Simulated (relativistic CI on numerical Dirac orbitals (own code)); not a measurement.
Radial parameters of Fm13+

Calculated at this level of theory: Dirac-Coulomb-Breit CI, KLI orbitals optimised for each configuration, model QED (radiative potential, 1s self-energy scaled to tabulated hydrogen-like ionisation energies), unscaled Slater integrals (own radial code, finite nucleus).

Slater integrals F^k, G^k are unscaled and averaged over j, outside the closed core [Xe] 4f14 5d10 6s2; ζ comes from projecting the Hamiltonian with its Breit term on Σ l·s of the shell.

- 5f5 6p2: F^2(5f,5f) = 117630, F^4(5f,5f) = 79005, F^6(5f,5f) = 58896, ζ(5f) = 5936.7, F^2(6p,6p) = 85450, F^2(5f,6p) = 78748, G^2(5f,6p) = 40782, G^4(5f,6p) = 32855, ζ(6p) = 141400 cm⁻¹; <r>(5f) = 0.8708, <r^2>(5f) = 0.8687, <r>(6p) = 1.259, <r^2>(6p) = 1.76 (bohr units).
- 5f6 7s: F^2(5f,5f) = 117470, F^4(5f,5f) = 78916, F^6(5f,5f) = 58833, ζ(5f) = 5663.1, G^3(5f,7s) = 9212 cm⁻¹; <r>(5f) = 0.8729, <r^2>(5f) = 0.8725, <r>(7s) = 1.945, <r^2>(7s) = 4.178 (bohr units).

Averages of the first 2 configurations, taken without configuration mixing, which lowers the lowest level and can move excited configurations by several eV; other configurations of the list can lie among them:

| Configuration | Parity | States | Average energy above the lowest level (eV) |
| --- | --- | --- | --- |
| 5f5 6p2 | odd | 30030 | 47.7 |
| 5f6 7s | even | 6006 | 120.0 |

Run time: the run behind this took 7.2 s on one thread (processor not recorded).
